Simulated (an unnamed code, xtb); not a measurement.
Two isomers of C3H10SeSi

Structure X: `CCC[SiH2][SeH]`, a singlet. Structure Y: `CC[SiH2][Se]C`, a singlet. Both are isolated molecules in the gas phase, relaxed with B3LYP-D3(BJ)/def2-SVP; each stands in its lowest conformer found.

**Question.** Estimate which is lower in electronic energy at CCSD(T)/def2-SVP + ΔMP2/def2-TZVPP, and by roughly how much.

**Answer.** The CCSD(T)/def2-SVP + ΔMP2/def2-TZVPP calculation puts structure X lower, by 1.67 kcal/mol.

The same difference at several levels:

```json
{"level": "GFN2-xTB", "geometry": "GFN2-xTB", "E(Y) − E(X) (kcal/mol)": "+5.53", "departure from the last row (kcal/mol)": "+3.86", "job, with rough time for the two": "optimisation"}
{"level": "HF/STO-3G", "geometry": "GFN2-xTB", "E(Y) − E(X) (kcal/mol)": "−2.93", "departure from the last row (kcal/mol)": "−4.59", "job, with rough time for the two": "single point, 0.46 s"}
{"level": "r2SCAN-D4/def2-SVP", "geometry": "GFN2-xTB", "E(Y) − E(X) (kcal/mol)": "+2.67", "departure from the last row (kcal/mol)": "+1.00", "job, with rough time for the two": "single point, 4.2 s"}
{"level": "B3LYP-D3(BJ)/def2-SVP", "geometry": "B3LYP-D3(BJ)/def2-SVP", "E(Y) − E(X) (kcal/mol)": "+3.00", "departure from the last row (kcal/mol)": "+1.33", "job, with rough time for the two": "optimisation, 58 s"}
{"level": "HF/def2-SVP", "geometry": "B3LYP-D3(BJ)/def2-SVP", "E(Y) − E(X) (kcal/mol)": "+4.09", "departure from the last row (kcal/mol)": "+2.42", "job, with rough time for the two": "part of the CCSD(T) run"}
{"level": "MP2/def2-SVP", "geometry": "B3LYP-D3(BJ)/def2-SVP", "E(Y) − E(X) (kcal/mol)": "+4.67", "departure from the last row (kcal/mol)": "+3.01", "job, with rough time for the two": "part of the CCSD(T) run"}
{"level": "CCSD(T)/def2-SVP", "geometry": "B3LYP-D3(BJ)/def2-SVP", "E(Y) − E(X) (kcal/mol)": "+5.13", "departure from the last row (kcal/mol)": "+3.46", "job, with rough time for the two": "single point"}
{"level": "CCSD(T)/def2-SVP + ΔMP2/def2-TZVPP", "geometry": "B3LYP-D3(BJ)/def2-SVP", "E(Y) − E(X) (kcal/mol)": "+1.67", "departure from the last row (kcal/mol)": "", "job, with rough time for the two": "single point, 69 s"}
```

As drawn, Y has 1 C–Se, 1 C–H in place of 1 C–C, 1 Se–H.

HF/STO-3G puts the two in the other order. The largest departure from CCSD(T)/def2-SVP + ΔMP2/def2-TZVPP is that of HF/STO-3G, 4.59 kcal/mol. The last row adds to CCSD(T) the change of the MP2 difference between the two basis sets, here −3.46 kcal/mol, a large step that makes the value less sure.

With thermal terms from frequencies at re-optimised GFN2-xTB minima (ideal gas, soft modes damped towards free rotors, one conformer each, 298.15 K, 1 atm): on the last row, ΔE + ΔZPE = +2.54, ΔH = +2.82, ΔG = +2.21 kcal/mol.

The correlated steps freeze 17 core orbitals; the filled d shell of Se is correlated, in a basis made for valence electrons. Run with the unnamed code, xtb 6.7.1; the last row on 4 threads of Arm Neoverse V1 on a shared host.

Wall-clock times with 15 atoms in the input: unnamed code (10 runs), 0.22 to 30 s each. They ran on 4 threads of Arm Neoverse V1. The machines were shared, so the times are rough. The unnamed code was a development build.
